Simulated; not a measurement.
Isolated molecules relaxed with PBE0-D4/def2-TZVP; ΔE leaves out vibrations. CCSD(T)/CBS adds triple-zeta CCSD(T) − MP2 to the extrapolated MP2 energy (def2 sets, frozen cores). DFT in def2-TZVPP. B3LYP here is the variant with VWN-RPA as its local correlation; programs differ in this. def2 core potentials past Kr. For Y outer-core shells are correlated without core-valence functions, which leaves a few kJ/mol of doubt a bond. Each species was taken in one conformer, which may not be the lowest.

`[CH3][Al]([CH3])[CH2]F` + `[CH3][Y]([OH])[F]` → `[CH3][Al]([OH])[CH2]F` + `[CH3][Y]([CH3])[F]`  (redistribution)

```csv
level,ΔE (kcal/mol),difference from CCSD(T)/CBS
ωB97X-V,14.9,0.8
ωB97M-V,14.3,0.2
PBE,13.6,-0.5
r2SCAN,13.1,-1.0
PBE0,13.9,-0.2
B3LYP,13.5,-0.6
HF/def2-TZVPP,14.1,0.0
MP2/def2-TZVPP,14.1,0.0
SCS-MP2/def2-TZVPP,14.1,0.0
CCSD/def2-TZVPP,13.6,-0.5
CCSD(T)/def2-TZVPP,13.6,-0.5
HF/def2-QZVPP,14.2,0.1
MP2/def2-QZVPP,14.5,0.4
SCS-MP2/def2-QZVPP,14.5,0.4
MP2/CBS(def2),14.7,0.6
CCSD/CBS(def2),14.1,0.0
CCSD(T)/CBS,14.1,0
```

Largest T1 diagnostic among the species: 0.014.

CCSD(T)/CBS has its own doubt, a few kJ/mol and more with outer-core shells, so smaller differences from it don't rank the levels.

Wall-clock times of runs on species here (8 to 13 atoms): PBE0-D4/def2-TZVPP single point (4 runs), 2.6 to 2.8 s each; CCSD(T)/def2-TZVPP single point (4 runs), 90 s to 3 min each. They ran on 2 to 4 threads of Arm Neoverse V2 or Intel Xeon Platinum 8259CL (where recorded). Some hosts were shared, so the times are rough. The program was a development build.
